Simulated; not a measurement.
Values are calculated unless marked as measured or tabulated.
The gold ion Au4+, 75 electrons, occupied as [Kr] 4d10 4f14 5s1.75 5p6 5d7 6d0.25 (fractional occupations, a model configuration). Code: a radial shooting solver on a logarithmic mesh with Libxc functionals. Model: Dirac Kohn-Sham, PBEsol, spin-unpolarised, spherical densities, finite nucleus; open shells fill j = l - 1/2 first; Fermi nuclear charge, rms radius 5.4371 fm.

X-ray form factor f0, the Fourier transform of the density (f0(0) = 75):

sin(theta)/lambda (1/angstrom)  f0 (electrons)
0.05                                    74.343
0.1                                     72.512
0.15                                    69.818
0.2                                     66.577
0.25                                    63.059
0.3                                     59.484
0.4                                     52.760
0.5                                     47.008
0.6                                     42.199
0.8                                     34.529
1                                       28.511
1.25                                    22.825
1.5                                     18.975
2                                       14.776

The run behind this took 0.14 s of wall time on one thread (processor not recorded).
